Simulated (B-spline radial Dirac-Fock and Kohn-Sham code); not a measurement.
**The Th atom: differential elastic cross section for positrons at 12.3 keV**

Model: relativistic (Dirac) partial waves in the static field of the Dirac-Fock atom, without polarisation or absorption potentials. Program: a radial B-spline solver.

| θ (°) | dσ/dΩ (Å²/sr) |
| --- | --- |
| 0 | 273 |
| 0.5 | 237 |
| 1 | 163 |
| 2 | 60.7 |
| 4 | 12.1 |
| 8 | 1.62 |
| 12 | 0.475 |
| 16 | 0.201 |
| 24 | 0.0573 |
| 32 | 0.0238 |
| 45 | 0.00842 |
| 60 | 0.00344 |
| 75 | 0.00173 |
| 90 | 0.00102 |
| 105 | 0.000673 |
| 120 | 0.000491 |
| 135 | 0.000389 |
| 150 | 0.000331 |
| 165 | 0.000301 |
| 180 | 0.000292 |

The total elastic cross section is 1.15 Å², the first transport cross section 0.0210 Å² and the second, weighted with (3/2) sin²θ, 0.0453 Å². The mean deflection is ⟨1 − cos θ⟩ = 0.0182, and 0.30 % of the collisions scatter beyond 90°.

Phase shifts modulo π (rad) for κ = −1 to −5: 1.281, -0.765, -0.009, 0.532, 0.937.

Values without a named source are computed, but for edge energies of neutral atoms, which are taken from tables.
